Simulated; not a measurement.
Reactions of `NC([SiH3])[AsH2]`.

Calculated with an electronic-structure code (gas phase, PBE0-D4/def2-TZVP geometries, no zero-point term in ΔE). CBS: MP2 limit from def2 TZ/QZ plus the TZ coupled-cluster correction, frozen cores. This one scheme is used for every species. Functionals use def2-TZVPP. For As, Se outer-core shells are correlated without core-valence functions, which leaves a few kJ/mol of doubt a bond. Scalar relativity is left out up to krypton. Each species was taken in one conformer, which may not be the lowest.

| reaction | PBE0-D4 (eV) | HF/CBS(def2) (eV) | ωB97X-V (eV) | CCSD(T)/CBS(def2) (eV) |
| --- | --- | --- | --- | --- |
| `NC([SiH3])[AsH2]` + H₂Se → `NC([SiH3])[SeH]` + arsine | 0.16 | 0.18 | 0.17 | 0.18 |
| `NC([SiH3])[AsH2]` + CH₃OH → `CO[AsH2]` + `NC[SiH3]` | 0.00 | -0.23 | -0.10 | 0.01 |
| `NC([SiH3])[AsH2]` + `[SiH3][SiH2]S` → `[SiH3][SiH](S)[AsH2]` + `NC[SiH3]` | -0.75 | -0.67 | -0.66 | -0.67 |
| `NC([SiH3])[AsH2]` + `N[SiH3]` → `NC([SiH3])N[SiH3]` + arsine | 0.36 | 0.42 | 0.36 | 0.45 |

Largest T1 diagnostic: 0.012, for `[SiH3][SiH](S)[AsH2]`.

Wall times of runs on species here: CCSD(T)/def2-TZVPP single point (11 runs), 0.95 s to 4.2 min each. They ran on 2 to 4 threads of various AMD EPYC, Arm Neoverse and Intel Xeon processors (where recorded), plus one NVIDIA H100 GPU for one of the runs. Some shared hosts and GPUs; development build.
